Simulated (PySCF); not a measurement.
# Correlation energy of U⁸⁰⁺ (uranium, charge +80)

Starting occupation: [Ne] 3s2. Calculation: PySCF 2.14, in an uncontracted even-tempered set (17 s from 12 bohr⁻², ratio 2.6; 14 p from 15 bohr⁻², ratio 2.6; 6 d from 15 bohr⁻², ratio 2.8; 4 f from 210 bohr⁻², ratio 2.8); X2C-1e with screened-nucleus spin-orbit coupling, Gaussian nucleus. Frozen: 1s2; 10 electrons correlated; the 46 highest virtual spinors left out.

MP2 pair energies summed by pair of shells (mhartree):

```csv
pair,energy,share (%)
3s1/2-3s1/2,-119.94,22.4
2p1/2-2p3/2,-110.51,20.6
2p3/2-2p3/2,-102.84,19.2
2p3/2-3s1/2,-54.54,10.2
2p3/2-2s1/2,-47.39,8.8
2p1/2-2s1/2,-27.98,5.2
2p1/2-2p1/2,-27.18,5.1
2p1/2-3s1/2,-21.59,4.0
2s1/2-2s1/2,-13.47,2.5
2s1/2-3s1/2,-10.97,2.0
```

Total MP2 correlation energy: -536.41 mhartree.

The virtual space was cut to 56 spinors, which keep -467.51 of the -536.41 mhartree of MP2 correlation.

| level | correlation energy (mhartree) |
| --- | --- |
| CCSD | -503.88 |

Diagnostics: T1 = 5.6e-05, largest double amplitude 0.076.

Cost of the coupled-cluster step: about 15 core-seconds, for 10 occupied and 56 virtual spinors.

Iterations:

```
Init t2, MP2 energy = -0.4675117253712
CCSD nocc = 10, nmo = 66
Init t2, MP2 energy = -0.4675117253712
Init E_corr(GCCSD) = -0.4675117253712
cycle = 1  E_corr(GCCSD) = -0.491267361875961  dE = -0.0237556365  norm(t1,t2) = 0.0166938
cycle = 2  E_corr(GCCSD) = -0.499179081908031  dE = -0.00791172003  norm(t1,t2) = 0.0062642
cycle = 3  E_corr(GCCSD) = -0.503884397804688  dE = -0.0047053159  norm(t1,t2) = 0.00237029
cycle = 4  E_corr(GCCSD) = -0.503877676538305  dE = 6.72126638e-06  norm(t1,t2) = 4.72059e-06
cycle = 5  E_corr(GCCSD) = -0.503878010482352  dE = -3.33944047e-07  norm(t1,t2) = 1.51091e-07
cycle = 6  E_corr(GCCSD) = -0.503877993785081  dE = 1.66972703e-08  norm(t1,t2) = 1.43489e-08
cycle = 7  E_corr(GCCSD) = -0.503877988918049  dE = 4.86703267e-09  norm(t1,t2) = 6.4963e-09
GCCSD converged
E(GCCSD) = -19043.24828922174  E_corr = -0.5038779889180486
```

The coupled-cluster values are those of the cut space; adding the MP2 remainder, -68.90 mhartree, estimates the full space.

At this charge the one-electron X2C treatment keeps the bare 1/r₁₂, with no two-electron picture change or Breit term. The effect here is smaller than on the frozen 1s shell.
